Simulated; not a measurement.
A set of 12 reactions (redistribution), with CCSD(T)/CBS values in kJ/mol:

```
                                                                                               reaction      ΔE
`[CH3][Al]([CH3])[SeH]` + `[NH2][Ge]([F])([F])[F]` → `[CH3][Al]([CH3])[NH2]` + `[F][Ge]([F])([F])[SeH]`     5.5
                                `N#[C][SnH2][Cl]` + `FC1O[SiH2]O1` → `N#[C][SnH2][F]` + `ClC1O[SiH2]O1`    57.7
                              `CN([SiH3])[SiH](O)O` + `CO[SiH2]F` → `O[SiH](O)O[SiH2]F` + `CN(C)[SiH3]`   -85.8
                          `[SiH3][SiH2][SeH]` + `O=[C](O)[GeH3]` → `O=C(O)[SiH2][SeH]` + `[SiH3][GeH3]`   -20.8
                                                   `O[SiH](I)CF` + `[OH][K]` → `O[SiH](O)CF` + `[K][I]`  -195.7
                    `ClB(Cl)Br` + `[NH2][Hf]([Cl])([Cl])[Cl]` → `NB(Cl)Br` + `[Cl][Hf]([Cl])([Cl])[Cl]`  -137.0
                 `F[Si]([SiH3])(Cl)Cl` + `O[SiH2][SiH](O)S` → `O[SiH2][Si](F)(Cl)Cl` + `O[SiH2][SiH2]S`    18.4
                                              `CO[Si]F` + `C[O][AlH][Br]` → `F[Si]Br` + `C[O][AlH][O]C`    62.0
           `C=C[SiH2]N[SiH3]` + `[F][Al]([F])[O][SiH3]` → `[SiH3]N[SiH2]O[SiH3]` + `C=[CH][Al]([F])[F]`    18.9
                                `OC(F)[SiH2][SiH3]` + `N[SiH](O)S` → `O[SiH]([SiH3])S` + `N[SiH2]C(O)F`    16.5
                                 `[OH][Al]([SH])[O][SiH3]` + `COBF` → `[OH][AlH][SH]` + `COB(F)O[SiH3]`    34.0
                                         `F[Si]([SiH3])(Cl)Cl` + `CBF` → `F[SiH](Cl)Cl` + `CB(F)[SiH3]`    25.5
```

Calculated with an electronic-structure code (gas phase, PBE0-D4/def2-TZVP geometries, no zero-point term in ΔE). CBS: MP2 limit from def2 TZ/QZ plus the TZ coupled-cluster correction, frozen cores. This one scheme is used for every species. DFT in def2-TZVPP. B3LYP here is the variant with VWN-RPA as its local correlation; programs differ in this. Elements past krypton have def2 core potentials. For Br, Ge, Hf, I, K, Se, Sn outer-core shells are correlated without core-valence functions, which leaves a few kJ/mol of doubt a bond. Scalar relativity is left out up to krypton. One conformer a species, not always the lowest.

Question: Give the mean, mean absolute and largest difference (level minus CCSD(T)/CBS, kJ/mol) for: r2SCAN-D4, PBE0-D4, B3LYP-D4, ωB97X-V, B2PLYP, r2SCAN, PBE0, B3LYP, MP2/def2-TZVPP, SCS-MP2/def2-TZVPP, CCSD/def2-TZVPP, HF/def2-QZVPP, SCS-MP2/def2-QZVPP, HF/CBS(def2). (An estimate is asked.)

Answer: the program gave:
| level | mean | mean absolute | largest |
| --- | --- | --- | --- |
| r2SCAN-D4 | -1.6 | 2.6 | -9.1 |
| PBE0-D4 | -0.9 | 3.5 | -7.0 |
| B3LYP-D4 | -2.5 | 3.4 | -11.8 |
| ωB97X-V | -1.2 | 3.2 | -14.7 |
| B2PLYP | -2.1 | 2.7 | -13.8 |
| r2SCAN | -1.7 | 2.5 | -10.0 |
| PBE0 | -1.3 | 3.3 | -10.5 |
| B3LYP | -3.2 | 3.4 | -12.1 |
| MP2/def2-TZVPP | 0.2 | 2.4 | -10.7 |
| SCS-MP2/def2-TZVPP | -0.5 | 2.7 | -15.7 |
| CCSD/def2-TZVPP | -1.1 | 4.2 | -26.0 |
| HF/def2-QZVPP | -4.8 | 12.4 | -65.9 |
| SCS-MP2/def2-QZVPP | -0.1 | 1.7 | 5.1 |
| HF/CBS(def2) | -4.8 | 12.3 | -65.1 |

The largest T1 diagnostic in the set is 0.015, for `O=[C](O)[GeH3]` (customary mark 0.02).

CCSD(T)/CBS is a level of theory with its own doubt, and the functionals carry their triple-zeta basis error, so these figures describe this set and don't rank the functionals.

Wall-clock times of runs on species here (2 to 15 atoms): PBE0-D4/def2-TZVPP single point (47 runs), 0.8 to 5.5 s each on 2 to 4 threads, plus one NVIDIA H100 GPU for 2 of the runs; r2SCAN-D4/def2-TZVPP single point (47 runs), 1.4 to 8.5 s each on 2 to 4 threads, plus one NVIDIA H100 GPU for 2 of the runs; wB97X-V/def2-TZVPP single point (47 runs), 2.1 to 14 s each on 2 to 4 threads, plus one NVIDIA H100 GPU for 2 of the runs; MP2/def2-QZVPP single point (42 runs), 4.1 to 56 s each on 2 to 4 threads, plus one NVIDIA H100 GPU for 2 of the runs; PBE0-D4/def2-TZVP relaxation (47 runs), 3.3 s to 4 min each on 2 to 4 threads, plus one NVIDIA H100 GPU for 2 of the runs; PBE0-D4/def2-TZVP vibrational analysis (39 runs), 11 s to 3.4 min each on 2 to 4 threads. They ran on various AMD EPYC, Arm Neoverse and Intel Xeon processors (where recorded). Some hosts and some GPUs were shared, and the program was a development build.
